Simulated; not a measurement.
Polarisabilities and homonuclear dispersion coefficients (atomic units). Calculated with a radial shooting solver on a logarithmic mesh with Libxc functionals: non-relativistic Kohn-Sham, PBE, spin-polarised, spherical densities, point nucleus; open shells are filled with parallel spins first (spin-orbit coupling, left out, can overturn this in heavy ions). Response by self-consistent Sternheimer equations with the Hartree and adiabatic LDA kernel. For heavy and open-shell atoms this level of theory can miss by tens of per cent. "Uncoupled" leaves out the induced potential. Quadrupole and octupole values are given only where no p, d or f shell is open.

species      configuration  alpha1 (bohr^3)  alpha1, uncoupled     C6  recommended alpha1
S3+           [Ne] 3s2 3p1            5.275              8.948  13.93                   -
O             [He] 2s2 2p4            6.097              7.234  18.34         5.3 +/- 0.2
Cm        [Rn] 5f7 6d1 7s2            212.8              437.6   3844          144 +/- 25
Tc            [Kr] 4d5 5s2            90.68              174.1   1049           79 +/- 10
W+       [Xe] 4f14 5d4 6s1            42.94              69.35  358.1                   -
Cr2+              [Ar] 3d4            4.588              5.582  13.69                   -

Recommended values: Schwerdtfeger and Nagle, table of static dipole polarisabilities (2023 update), measured or computed.

Beside tabulated values, note that relativity, absent from the non-relativistic runs, is large for the heavy elements.

Run times: 6 timed runs behind this needed 0.36 to 3.9 s of wall time each (median 1.3 s), on one thread (processor not recorded).
